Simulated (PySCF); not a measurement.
Compound: In(CNMe)Me3, C₅H₁₂InN.
Bonds: In1–C2, In1–C8, In1–C12, In1–C16, C2–N3, N3–C4. Hydrogens: H5, H6, H7 on C4; H9, H10, H11 on C8; H13, H14, H15 on C12; H17, H18, H19 on C16.

Method: PBE0-D3(BJ)/def2-SVP geometry optimisation, gas phase, def2 core potentials past Kr (PySCF); density fitting, grid level 1; the optimiser is geomeTRIC in internal coordinates, started from a GFN2-xTB structure with every atom displaced at random (about 0.03 Å).

Step 0: E = -12028.9540 eV
```
atom  x, y, z in Å  |  force x, y, z in eV/Å
In1     0.0549   -0.0789   -1.3001   -0.318   1.429  -0.072
C2      0.0105   -0.0251    1.1780    0.015  -0.072  -3.652
N3     -0.0554   -0.0213    2.3130    0.945   0.047   3.623
C4      0.0809   -0.0094    3.7202   -5.724  -1.176  -1.663
H5      0.4883    0.8508    4.0697    1.847   2.948   1.093
H6      0.4711   -0.8979    4.0915    1.365  -1.873   0.649
H7     -1.0256   -0.0147    4.0742    1.611   0.100  -0.071
C8      2.2550    0.0267   -1.5609   -2.043  -1.466   3.812
H9      2.4823   -0.0524   -2.5385    1.092  -0.293  -3.906
H10     2.6499   -0.8345   -0.9825    0.115   0.265  -0.321
H11     2.6015    0.9278   -1.1273    0.570   1.319   0.487
C12    -1.0699    1.9447   -1.4487   -1.207  -1.486  -2.021
H13    -1.2307    2.2953   -2.5376    0.559  -0.444   1.368
H14    -0.6060    2.7186   -0.8866    0.747   1.025   0.631
H15    -2.1157    1.8349   -1.0789    0.394  -0.108   0.087
C16    -1.1155   -1.8922   -1.4418    0.685  -0.577  -1.408
H17    -2.0471   -1.8553   -0.9197   -1.001   0.221   0.625
H18    -0.5416   -2.7316   -1.0416    0.193  -0.231   0.220
H19    -1.3496   -2.1920   -2.4977    0.155   0.372   0.520
```

Step 1: E = -12029.7945 eV
```
atom  x, y, z in Å  |  force x, y, z in eV/Å
In1     0.0389   -0.0326   -1.3067    0.028   0.005   0.030
C2      0.0108   -0.0034    1.1676   -0.061  -0.072  -0.130
N3     -0.0610   -0.0030    2.3281    0.137   0.044   0.290
C4     -0.0085    0.0052    3.7391   -0.559  -0.098  -0.143
H5      0.4979    0.9174    4.0750    0.223  -0.080   0.114
H6      0.4825   -0.9144    4.0816    0.252   0.116   0.103
H7     -1.0259    0.0052    4.1673    0.054   0.042  -0.185
C8      2.2090    0.0417   -1.5623   -0.385  -0.232   0.295
H9      2.4700   -0.0318   -2.6251    0.151   0.061  -0.039
H10     2.6374   -0.8112   -1.0162    0.189  -0.006  -0.095
H11     2.5864    0.9748   -1.1226    0.113   0.046  -0.133
C12    -1.0370    1.8397   -1.4343   -0.431   0.156  -0.054
H13    -1.1497    2.1706   -2.4778    0.126   0.071  -0.046
H14    -0.5420    2.6393   -0.8617   -0.013   0.014  -0.052
H15    -2.0639    1.7099   -1.0503    0.091   0.050   0.079
C16    -1.1243   -1.8679   -1.4767    0.123  -0.313  -0.066
H17    -2.0839   -1.8082   -0.9398    0.035   0.066   0.019
H18    -0.5518   -2.7210   -1.0740   -0.069   0.034   0.037
H19    -1.3477   -2.1167   -2.5267   -0.005   0.094  -0.023
```

Problem. Estimate the geometry and energy of step 2. (The exact step hangs on the optimiser's Hessian estimate; all steps are aligned on step 1, rigid shifts and turns removed.)

Solution. E = -12029.8354 eV, largest force 0.292 eV/Å
```
atom  x, y, z in Å  |  force x, y, z in eV/Å
In1     0.0385   -0.0271   -1.3027   -0.123   0.263   0.031
C2      0.0284   -0.0082    1.1808   -0.075  -0.043   0.129
N3     -0.0392   -0.0076    2.3439    0.172   0.025  -0.096
C4     -0.0189   -0.0004    3.7530   -0.031  -0.018  -0.050
H5      0.4998    0.9033    4.1093    0.015  -0.114   0.006
H6      0.4907   -0.9059    4.1171    0.039   0.107   0.009
H7     -1.0442    0.0024    4.1427   -0.093   0.017   0.007
C8      2.2147    0.0135   -1.5615   -0.189  -0.057   0.058
H9      2.4850   -0.0568   -2.6277    0.020   0.045   0.073
H10     2.6699   -0.8363   -1.0313    0.060  -0.013  -0.030
H11     2.6190    0.9480   -1.1433    0.048  -0.010  -0.082
C12    -1.0807    1.8712   -1.4448    0.019  -0.139   0.018
H13    -1.1783    2.1990   -2.4903    0.052   0.009  -0.063
H14    -0.5852    2.6796   -0.8830    0.006  -0.039  -0.023
H15    -2.1018    1.7471   -1.0505    0.020  -0.009   0.039
C16    -1.1105   -1.8784   -1.4793    0.057  -0.126   0.007
H17    -2.0704   -1.8070   -0.9424    0.043   0.030  -0.017
H18    -0.5468   -2.7342   -1.0726   -0.031   0.032   0.008
H19    -1.3327   -2.1089   -2.5328   -0.008   0.041  -0.025
```

The energy changes by -0.0408 eV. The first-order estimate −F·Δx gives -0.0731 eV and the mean of the old and new forces, exact on a quadratic surface, -0.0410 eV. The step makes an angle of 67° with the force vector and moves no atom by more than 0.063 Å.

What follows is the cost of the whole optimisation. Hardware: one thread, Intel Xeon at 2.50 GHz (x86_64) (shared host). Cost: 6.9 min wall, 5.1 min CPU, 0.72 GiB resident at most.
